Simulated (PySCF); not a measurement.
# Dipole moment and polarisability of (Me2Al-mu-SH)2

Species: (Me2Al-mu-SH)2, C4H14Al2S2.
Cartesian coordinates in Å at the PBE0-D3(BJ)/def2-SVP level; atoms count from 1:
```xyz
22
C4H14Al2S2 angstrom
Al     0.604    1.252   -0.793
C      2.114    1.173   -2.036
C     -0.442    2.823   -0.287
S     -0.986   -0.427   -1.419
Al    -0.665   -1.209    0.824
C     -0.072   -3.074    0.771
C     -2.134   -0.462    1.876
S      1.237    0.180    1.254
H      1.824    1.539   -3.036
H      2.949    1.805   -1.689
H      2.509    0.151   -2.165
H     -0.954    3.259   -1.162
H      0.201    3.608    0.144
H     -1.218    2.589    0.461
H     -0.099   -1.267   -1.999
H     -0.886   -3.739    0.438
H      0.235   -3.417    1.774
H      0.783   -3.238    0.094
H     -3.087   -0.963    1.637
H     -1.954   -0.591    2.956
H     -2.276    0.616    1.694
H      2.152   -0.652    0.707
```

Level: B3LYP/def2-SVPD (PySCF), static field, nuclei fixed, core orbitals frozen in the response. The polarisability tensor in these axes (au):

```
x   141.11   4.28  -7.04
y     4.28 151.22  -7.67
z    -7.04  -7.67 141.45
```

Task: Give the principal values, the mean and the anisotropy Δα = √{½[(α1 − α2)² + (α2 − α3)² + (α1 − α3)²]}.

Result: Principal values 133.82, 141.46 and 158.50 au; mean 144.59 au = 21.43 Å³ = 23.84 × 10⁻⁴⁰ C²·m²/J; Δα = 21.88 au (15 % of the mean).

Task: What is the dipole moment, and where does it point?

Result: (0.95, -0.88, -0.59) D, 1.42 D in size, pointing from the negative to the positive side. Measured along this direction, the outermost atoms are H21 and H14 at the negative end and H11 and H18 at the positive end.

Task: What would n − 1 = 2πNα be for an ideal gas of these molecules at 298.15 K and 1 atm, electronic part alone?

Result: N = p/kT = 2.4615 × 10¹⁹ cm⁻³, so n − 1 = 2π × N × 21.43 × 10⁻²⁴ cm³ = 3314 × 10⁻⁶ at long wavelengths, for an ideal gas.

Task: Give the eigenvalues of the traceless quadrupole moment Θ = ½Σq(3rr − r²1), origin at the centre of nuclear charge.

Result: -1.48, 0.65, 0.82 D·Å. The values depend on the origin, since the dipole doesn't vanish. The electronic extent ⟨r²⟩ about the same centre is 2147 bohr², a root-mean-square distance of 2.50 Å for the 96 electrons.

Task: Orientational against electronic polarisability at 400 K (dilute gas, rigid molecules)?

Result: In Gaussian units μ²/3kT = 12.23 Å³ against 21.43 Å³, a ratio of 0.57; the Debye molar polarisation (4π/3)N_A(α + μ²/3kT) is 84.9 cm³/mol, leaving out the vibrational part.

Task: What molar refraction does this α imply?

Result: Lorentz–Lorenz: R = (4π/3)N_A α = 2.5225 cm³/(mol·Å³) × 21.43 Å³ = 54.0 cm³/mol, in the limit of long wavelengths.

The structure is a single PBE0-D3(BJ)/def2-SVP conformer in the gas phase; no vibrational or solvent corrections.

Run time: the TDDFT B3LYP/def2-SVPD run behind this (22 atoms in its input) took 50 s of wall time on 2 threads of Intel Xeon 6975P-C, with a peak memory of 1.9 GiB. The host was shared with other jobs, which can slow a run.
